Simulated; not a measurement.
The copper ion Cu7+, 22 electrons, occupied as [Ar] 3d4.

Method: non-relativistic Kohn-Sham, PBEsol, spin-unpolarised, spherical densities, point nucleus; computed with a radial shooting solver on a logarithmic mesh with Libxc functionals.

Energy parts (eV):
part                       energy
total                  -44140.832
kinetic                 44111.931
electron-nucleus      -102132.349
Hartree                 15522.782
exchange-correlation    -1643.196

Orbitals (lengths in bohr, moments of r in powers of bohr; r(max) is where P^2 peaks):
| orbital | occ. | eigenvalue (eV) | <1/r> | <r^4> | r(max) |
|---|---|---|---|---|---|
| 1s | 2 | -8901.131 | 28.49 | 0.00003594 | 0.03491 |
| 2s | 2 | -1205.589 | 6.191 | 0.007787 | 0.1999 |
| 2p | 6 | -1077.557 | 6.153 | 0.005620 | 0.1597 |
| 3s | 2 | -261.1934 | 2.076 | 0.4414 | 0.6075 |
| 3p | 6 | -220.3126 | 1.980 | 0.5036 | 0.6020 |
| 3d | 4 | -151.0891 | 1.778 | 0.6508 | 0.5395 |

The highest occupied level is 3d at -151.09 eV. The density falls to 0.001 e/bohr^3 at r = 2.01 bohr. The electron density at the nucleus is 1.663e+04 e/bohr^3.

The calculation behind this took 0.06 s on one thread (processor not recorded).
